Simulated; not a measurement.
Two structures, one formula

Two relaxed structures of C$_{2}$H$_{5}$NSi, singlet (PBE0-D4/def2-TZVP; forces vanish, vibrations not checked).

A:

C1  (-0.195, 1.346, -1.016)
C2  (-0.078, 0.348, -0.151)
N3  (0.906, -0.144, 0.714)
Si4  (-0.442, -1.206, 0.701)
H5  (-1.113, 1.484, -1.570)
H6  (0.614, 2.050, -1.186)
H7  (1.903, -0.062, 0.592)
H8  (-0.377, -2.488, -0.039)
H9  (-1.218, -1.329, 1.955)
(Å)

B:

C1  (-0.188, 1.288, -0.817)
C2  (-0.099, 0.147, -0.160)
N3  (1.068, -0.281, 0.630)
Si4  (-0.419, -1.609, 0.375)
H5  (-1.074, 1.514, -1.398)
H6  (0.602, 2.035, -0.800)
H7  (1.940, -0.364, 0.125)
H8  (1.188, 0.203, 1.510)
H9  (-1.003, -1.160, 1.711)
(Å)

Basis: def2-TZVPP; cores frozen in the correlated methods. B3LYP uses VWN-RPA correlation.

(1) Which structure is lower at CCSD(T), and by how much? (To be estimated.)

No T1 diagnostic of these runs exceeds 0.014.

## Answers

(1) The calculation gives: A, by 0.442 eV (electronic energy, against the other). By their contacts, A is C₂H₅NSi (C=C1N[SiH2]1) and B is C₂H₅NSi ([CH2][C]1[NH2][SiH]1).

All methods give the same order:

```json
{"method": "PBE-D4", "E(B) − E(A) (eV)": "0.452"}
{"method": "r2SCAN-D4", "E(B) − E(A) (eV)": "0.599"}
{"method": "PBE0-D4", "E(B) − E(A) (eV)": "0.485"}
{"method": "B3LYP-D4", "E(B) − E(A) (eV)": "0.480"}
{"method": "wB97M-V", "E(B) − E(A) (eV)": "0.422"}
{"method": "HF", "E(B) − E(A) (eV)": "0.553"}
{"method": "MP2", "E(B) − E(A) (eV)": "0.589"}
{"method": "CCSD", "E(B) − E(A) (eV)": "0.440"}
{"method": "CCSD(T)", "E(B) − E(A) (eV)": "0.442"}
```

Labels in which every atom is bracketed show which atoms are joined, not bond orders.

For scale, one of the runs: CCSD(T)/def2-TZVPP, 205 basis functions, launched by `dft run in.yaml --threads 2 --pin off --events-out ev --progress --plain --max-ram 4352MiB`. Time: 57 s of wall clock on 2 CPU threads of an Arm Neoverse V2; the host was shared. Peak host memory: 2.6 GiB.
